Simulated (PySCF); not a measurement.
H4BCl2N (SMILES ClBCl.N), singlet, at a GFN2-xTB geometry, with bond 7-5 at 1.8 times its length; PySCF with SA2-CASSCF(2,4)/6-31G.

Here is a job for PySCF.
```python
from pyscf import gto, scf, mcscf
import numpy

mol = gto.Mole()
mol.atom = '''
    B     0.54415055    0.22037604   -0.15024044
    H     1.53880737    0.84921353   -0.23333101
    Cl    0.36035092   -0.62582932    1.45864220
    Cl   -0.94336372    1.15815361   -0.64644977
    N     0.57009504   -1.02169358   -1.21891357
    H    -0.31009778   -1.52499588   -1.10032608
    H     1.96339883   -2.15730913   -0.85361352
    H     0.62693727   -0.67116462   -2.17404802
'''
mol.basis = '6-31g'
mol.verbose = 4
mol.build()

mf = scf.RHF(mol)
mf.kernel()
mc = mcscf.CASSCF(mf, 4, 2)
mc.fix_spin_(ss=0.0)
mc = mc.state_average_([0.5, 0.5])
mc.kernel()
```

It wrote (shortened):

```
PySCF version 2.14.0

[INPUT] verbose = 4
[INPUT] num. atoms = 8
[INPUT] num. electrons = 50
[INPUT] charge = 0
[INPUT] spin (= nelec alpha-beta = 2S) = 0
[INPUT] symmetry False subgroup None
[INPUT] Mole.unit = angstrom
[INPUT] Symbol           X                Y                Z      unit          X                Y                Z       unit  Magmom
[...]
nuclear repulsion = 198.813381011501
number of shells = 32
number of NR pGTOs = 152
number of NR cGTOs = 52
basis = 6-31g
ecp = {}

******** <class 'pyscf.scf.hf.RHF'> ********
method = RHF
initial guess = minao
damping factor = 0
level_shift factor = 0
DIIS = <class 'pyscf.scf.diis.CDIIS'>
diis_start_cycle = 1
diis_space = 8
diis_damp = 0
SCF conv_tol = 1e-09
SCF conv_tol_grad = None
SCF max_cycles = 50
direct_scf = True
direct_scf_tol = 1e-13
Set gradient conv threshold to 3.16228e-05
Initial guess from minao.
init E= -1000.53802563193
[...]
cycle= 1 E= -1000.22718475348  delta_E= 0.311  |g|= 0.385  |ddm|= 2.36
[...]
cycle= 2 E= -1000.28428522088  delta_E= -0.0571  |g|= 0.161  |ddm|=    1
[...]
cycle= 3 E= -1000.29260318627  delta_E= -0.00832  |g|= 0.0594  |ddm|= 0.243
[...]
cycle= 4 E= -1000.29386969979  delta_E= -0.00127  |g|= 0.0182  |ddm|= 0.0949
[...]
cycle= 5 E= -1000.29406920643  delta_E= -0.0002  |g|= 0.00639  |ddm|= 0.0378
[...]
cycle= 6 E= -1000.29409572721  delta_E= -2.65e-05  |g|= 0.000927  |ddm|= 0.0179
[...]
cycle= 7 E= -1000.29409662372  delta_E= -8.97e-07  |g|= 0.000277  |ddm|= 0.00302
[...]
cycle= 8 E= -1000.2940967063  delta_E= -8.26e-08  |g|= 0.000111  |ddm|= 0.000758
[...]
cycle= 9 E= -1000.29409672447  delta_E= -1.82e-08  |g|= 3.51e-05  |ddm|= 0.000397
[...]
cycle= 10 E= -1000.29409672629  delta_E= -1.82e-09  |g|= 8.33e-06  |ddm|= 0.000134
[...]
cycle= 11 E= -1000.29409672636  delta_E= -6.78e-11  |g|= 2.25e-06  |ddm|= 2.58e-05
[...]
Extra cycle  E= -1000.29409672636  delta_E= -5.91e-12  |g|= 9.82e-07  |ddm|= 5.66e-06
converged SCF energy = -1000.29409672636

******** <class 'pyscf.mcscf.addons.StateAverageCASSCF'> ********
CAS (1e+1e, 4o), ncore = 24, nvir = 24
max_cycle_macro = 50
max_cycle_micro = 4
conv_tol = 1e-07
conv_tol_grad = None
orbital rotation max_stepsize = 0.02
orbital rotation threshold for CI restart = 0.01
augmented hessian ah_max_cycle = 30
augmented hessian ah_conv_tol = 1e-12
augmented hessian ah_linear dependence = 1e-14
augmented hessian ah_level shift = 1e-08
augmented hessian ah_start_tol = 2.5
augmented hessian ah_start_cycle = 3
augmented hessian ah_grad_trust_region = 3
kf_trust_region = 3
kf_interval = 4
ci_response_space = 4
ci_grad_trust_region = 3
with_dep4 0
natorb = False
canonicalization = True
sorting_mo_energy = False
ao2mo_level = 2
internal_rotation = False
******** <class 'pyscf.mcscf.addons.StateAverageSpinPenaltyFCISolver'> ********
max. cycles = 50
conv_tol = 1e-08
davidson only = True
linear dependence = 1e-12
level shift = 0.001
max iter space = 12
nroots = 2
pspace_size = 400
spin = None
State-average over 2 states with weights [0.5, 0.5]
CASCI E = -1000.19519782544  S^2 = 0.0000000
Set conv_tol_grad to 0.000316228
macro iter   1 ( 21 JK    4 micro), CASSCF E = -1000.21351875747  dE = -1.83209320e-02  S^2 = 0.0000000
               |grad[o]|= 0.19  |ddm|=0.0136  |maxRot[o]|=0.139
macro iter   2 ( 21 JK    4 micro), CASSCF E = -1000.21803464379  dE = -4.51588632e-03  S^2 = 0.0000000
               |grad[o]|=0.0632  |ddm|=0.0124  |maxRot[o]|=0.252
macro iter   3 ( 21 JK    4 micro), CASSCF E = -1000.22134760716  dE = -3.31296336e-03  S^2 = 0.0000000
               |grad[o]|=0.0286  |ddm|=0.00476  |maxRot[o]|=0.234
macro iter   4 ( 21 JK    4 micro), CASSCF E = -1000.22173651105  dE = -3.88903894e-04  S^2 = 0.0000000
               |grad[o]|=0.0119  |ddm|=0.00734  |maxRot[o]|=0.0724
macro iter   5 ( 21 JK    4 micro), CASSCF E = -1000.22183673793  dE = -1.00226881e-04  S^2 = 0.0000000
               |grad[o]|=0.00611  |ddm|=0.00659  |maxRot[o]|=0.0295
[...]
               |grad[o]|=0.0012  |ddm|=0.00635  |maxRot[o]|=0.00523
macro iter  31 ( 21 JK    4 micro), CASSCF E = -1000.22210267232  dE = -3.76449862e-07  S^2 = 0.0000000
               |grad[o]|=0.0012  |ddm|=0.00634  |maxRot[o]|=0.00466
macro iter  32 ( 21 JK    4 micro), CASSCF E = -1000.22210297990  dE = -3.07581786e-07  S^2 = 0.0000000
               |grad[o]|=0.0012  |ddm|=0.00634  |maxRot[o]|=0.00414
macro iter  33 ( 21 JK    4 micro), CASSCF E = -1000.22210323382  dE = -2.53926601e-07  S^2 = 0.0000000
               |grad[o]|=0.0012  |ddm|=0.00634  |maxRot[o]|=0.00376
macro iter  34 ( 21 JK    4 micro), CASSCF E = -1000.22210344537  dE = -2.11549718e-07  S^2 = 0.0000000
               |grad[o]|=0.0012  |ddm|=0.00633  |maxRot[o]|=0.0034
macro iter  35 ( 21 JK    4 micro), CASSCF E = -1000.22210362307  dE = -1.77695938e-07  S^2 = 0.0000000
               |grad[o]|=0.00119  |ddm|=0.00633  |maxRot[o]|=0.00307
macro iter  36 ( 21 JK    4 micro), CASSCF E = -1000.22210377343  dE = -1.50359824e-07  S^2 = 0.0000000
               |grad[o]|=0.00119  |ddm|=0.00633  |maxRot[o]|=0.00277
macro iter  37 ( 21 JK    4 micro), CASSCF E = -1000.22210390152  dE = -1.28090960e-07  S^2 = 0.0000000
               |grad[o]|=0.00119  |ddm|=0.00633  |maxRot[o]|=0.00249
macro iter  38 ( 21 JK    4 micro), CASSCF E = -1000.22210401131  dE = -1.09787834e-07  S^2 = 0.0000000
               |grad[o]|=0.00119  |ddm|=0.00633  |maxRot[o]|=0.00224
macro iter  39 ( 21 JK    4 micro), CASSCF E = -1000.22210410594  dE = -9.46314458e-08  S^2 = 0.0000000
               |grad[o]|=0.00119  |ddm|=0.00632  |maxRot[o]|=0.00201
macro iter  40 ( 21 JK    4 micro), CASSCF E = -1000.22220083432  dE = -9.67283826e-05  S^2 = 0.0000000
               |grad[o]|=0.00119  |ddm|=0.00525  |maxRot[o]|=0.048
macro iter  41 ( 21 JK    4 micro), CASSCF E = -1000.22238841153  dE = -1.87577208e-04  S^2 = 0.0000000
               |grad[o]|=0.00118  |ddm|=0.00226  |maxRot[o]|=0.0874
macro iter  42 ( 12 JK    3 micro), CASSCF E = -1000.22263084276  dE = -2.42431226e-04  S^2 = 0.0000000
               |grad[o]|=0.00143  |ddm|=0.012  |maxRot[o]|= 0.11
macro iter  43 ( 21 JK    4 micro), CASSCF E = -1000.22280721358  dE = -1.76370823e-04  S^2 = 0.0000000
               |grad[o]|=0.00183  |ddm|=0.000829  |maxRot[o]|=0.108
macro iter  44 ( 21 JK    4 micro), CASSCF E = -1000.22280818905  dE = -9.75465809e-07  S^2 = 0.0000000
               |grad[o]|=0.00154  |ddm|=0.00579  |maxRot[o]|=0.0836
macro iter  45 ( 21 JK    4 micro), CASSCF E = -1000.22280977408  dE = -1.58503860e-06  S^2 = 0.0000000
               |grad[o]|=0.00162  |ddm|=0.00585  |maxRot[o]|=0.00974
macro iter  46 ( 21 JK    4 micro), CASSCF E = -1000.22281022829  dE = -4.54208248e-07  S^2 = 0.0000000
               |grad[o]|=0.00151  |ddm|=0.00613  |maxRot[o]|=0.00653
macro iter  47 ( 21 JK    4 micro), CASSCF E = -1000.22281041179  dE = -1.83499651e-07  S^2 = 0.0000000
               |grad[o]|=0.00148  |ddm|=0.00626  |maxRot[o]|=0.00496
macro iter  48 ( 21 JK    4 micro), CASSCF E = -1000.22281048954  dE = -7.77490641e-08  S^2 = 0.0000000
               |grad[o]|=0.00147  |ddm|=0.00631  |maxRot[o]|=0.00346
macro iter  49 ( 21 JK    4 micro), CASSCF E = -1000.22289982639  dE = -8.93368442e-05  S^2 = 0.0000000
               |grad[o]|=0.00147  |ddm|=0.00522  |maxRot[o]|=0.0479
macro iter  50 ( 21 JK    4 micro), CASSCF E = -1000.22303398013  dE = -1.34153742e-04  S^2 = 0.0000000
               |grad[o]|=0.00137  |ddm|=0.00221  |maxRot[o]|=0.0872
1-step CASSCF not converged,  50 macro (1041 JK 199 micro) steps
CASSCF canonicalization
Density matrix diagonal elements [1.49038956e+00 4.99691741e-01 9.19467195e-03 7.24031150e-04]
CASSCF energy = -1000.22303398013
CASCI E = -1000.22303398013  E(CI) = -1.16721710274464  S^2 = 0.0000000
CASCI state-averaged energy = -1000.22303398013
CASCI energy for each state
  State 0 weight 0.5  E = -1000.27826654413 S^2 = 0.0000000
  State 1 weight 0.5  E = -1000.16780141612 S^2 = 0.0000000
```

Convergence was not reached.
